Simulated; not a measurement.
Li II, 2 electrons, occupied as [He].

Method: non-relativistic Kohn-Sham, HCTH/407, spin-polarised, spherical densities, point nucleus; computed with a radial shooting solver on a logarithmic mesh with Libxc functionals.

Energy parts (eV):
part                    energy
total                 -198.357
kinetic                196.371
electron-nucleus      -437.962
Hartree                 89.408
exchange-correlation   -46.173

Orbitals (lengths in bohr, moments of r in powers of bohr; r(max) is where P^2 peaks):
orbital  occ.  eigenvalue (eV)  <1/r>  r(max)   <r^4>
1s          2         -60.8109  2.682  0.3619  0.5726

The highest occupied level is 1s at -60.811 eV. Virial ratio -V/T = 2.01011. For comparison, the ionisation energy in NIST's Atomic Spectra Database is 75.640 eV (theoretical). In exact Kohn-Sham theory the highest level is minus the ionisation energy, but local and semilocal functionals leave it too shallow, through self-interaction and a potential that decays too fast; potentials with the right tail come closer. The electron density at the nucleus is 13.74 e/bohr^3. The density falls to 0.001 e/bohr^3 at r = 1.85 bohr.

Timing: the calculation behind this took 0.07 s on one thread (processor not recorded).
